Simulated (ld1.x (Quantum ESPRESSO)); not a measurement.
# Logarithmic derivatives: Cd, TM semilocal

```
Element                 : cadmium
Generator               : ld1.x (Quantum ESPRESSO) 7.5
Type                    : norm-conserving Troullier–Martins (semilocal form)
Functional              : PBEsol
Relativity              : scalar-relativistic
Frozen core             : [Ar] 3d10
Valence charge          : 20
Reference configuration : 4s2 4p6 4d10 5s1 5p1
Partial waves           : 4s (bound): rc 1.40 bohr; 4d (bound): rc 1.10 bohr; 4p (bound): rc 1.65 bohr
Local potential         : the p channel
Core correction         : none
```

Occupied shells without a wave of their own: 5p, 5s. They enter only through the test configuration that unscreens the potential.

The phase is arctan(r·u′/u) with u = r·R(r), unwrapped; energies in Ry, scanned from -10 to 5 Ry. A pole is an energy at which the radial function vanishes at the test radius. The pseudo phase is shifted by a multiple of π to meet the all-electron one at the reference energy, and phase errors are pseudo minus all-electron; the curves can meet again beyond the range given. Levels narrower than the energy grid can be missing from the lists of poles.

**Question.** For each channel, where are the poles, and over which energies does the pseudopotential scatter like the atom?

**Answer.**

| channel | radius (bohr) | reference energy (Ry) | poles, all-electron | poles, pseudo | unbroken range about the reference energy with phases within 0.05 rad | phase error 1 Ry above the reference energy (rad) |
| --- | --- | --- | --- | --- | --- | --- |
| s | 1.79 | -7.92 | -7.70 | -7.70, 4.46 | below -2.4 | -0.003 |
| p | 1.79 | -5.06 | -4.65 | -4.65 | below 0.1 | -0.003 |
| d | 1.79 | -1.00 | 0.12 | 0.12 | the whole range | -0.000 |

The potential misses its own reference levels by up to 1.8 eV, so it is not fit for use.

Phases in the d channel:

```json
{"E (Ry)": "-10.00", "all-electron": "1.389", "pseudo": "1.389"}
{"E (Ry)": "-9.52", "all-electron": "1.384", "pseudo": "1.384"}
{"E (Ry)": "-9.04", "all-electron": "1.379", "pseudo": "1.379"}
{"E (Ry)": "-8.56", "all-electron": "1.373", "pseudo": "1.373"}
{"E (Ry)": "-8.08", "all-electron": "1.366", "pseudo": "1.366"}
{"E (Ry)": "-7.60", "all-electron": "1.359", "pseudo": "1.359"}
{"E (Ry)": "-7.12", "all-electron": "1.350", "pseudo": "1.350"}
{"E (Ry)": "-6.64", "all-electron": "1.341", "pseudo": "1.341"}
{"E (Ry)": "-6.16", "all-electron": "1.330", "pseudo": "1.330"}
{"E (Ry)": "-5.68", "all-electron": "1.317", "pseudo": "1.317"}
{"E (Ry)": "-5.20", "all-electron": "1.302", "pseudo": "1.301"}
{"E (Ry)": "-4.72", "all-electron": "1.282", "pseudo": "1.282"}
{"E (Ry)": "-4.24", "all-electron": "1.258", "pseudo": "1.258"}
{"E (Ry)": "-3.76", "all-electron": "1.226", "pseudo": "1.226"}
{"E (Ry)": "-3.28", "all-electron": "1.179", "pseudo": "1.179"}
{"E (Ry)": "-2.80", "all-electron": "1.106", "pseudo": "1.105"}
{"E (Ry)": "-2.32", "all-electron": "0.969", "pseudo": "0.969"}
{"E (Ry)": "-1.84", "all-electron": "0.634", "pseudo": "0.634"}
{"E (Ry)": "-1.36", "all-electron": "-0.328", "pseudo": "-0.329"}
{"E (Ry)": "-0.88", "all-electron": "-1.157", "pseudo": "-1.157"}
{"E (Ry)": "-0.40", "all-electron": "-1.437", "pseudo": "-1.437"}
{"E (Ry)": "0.08", "all-electron": "-1.563", "pseudo": "-1.563"}
{"E (Ry)": "0.56", "all-electron": "-1.638", "pseudo": "-1.639"}
{"E (Ry)": "1.04", "all-electron": "-1.693", "pseudo": "-1.693"}
{"E (Ry)": "1.52", "all-electron": "-1.739", "pseudo": "-1.740"}
{"E (Ry)": "2.00", "all-electron": "-1.782", "pseudo": "-1.783"}
{"E (Ry)": "2.48", "all-electron": "-1.827", "pseudo": "-1.828"}
{"E (Ry)": "2.96", "all-electron": "-1.877", "pseudo": "-1.879"}
{"E (Ry)": "3.44", "all-electron": "-1.938", "pseudo": "-1.941"}
{"E (Ry)": "3.92", "all-electron": "-2.017", "pseudo": "-2.022"}
{"E (Ry)": "4.40", "all-electron": "-2.128", "pseudo": "-2.136"}
{"E (Ry)": "4.88", "all-electron": "-2.296", "pseudo": "-2.311"}
```

Cost: the calculation behind this took 2.1 s of wall time on one thread (processor not recorded).
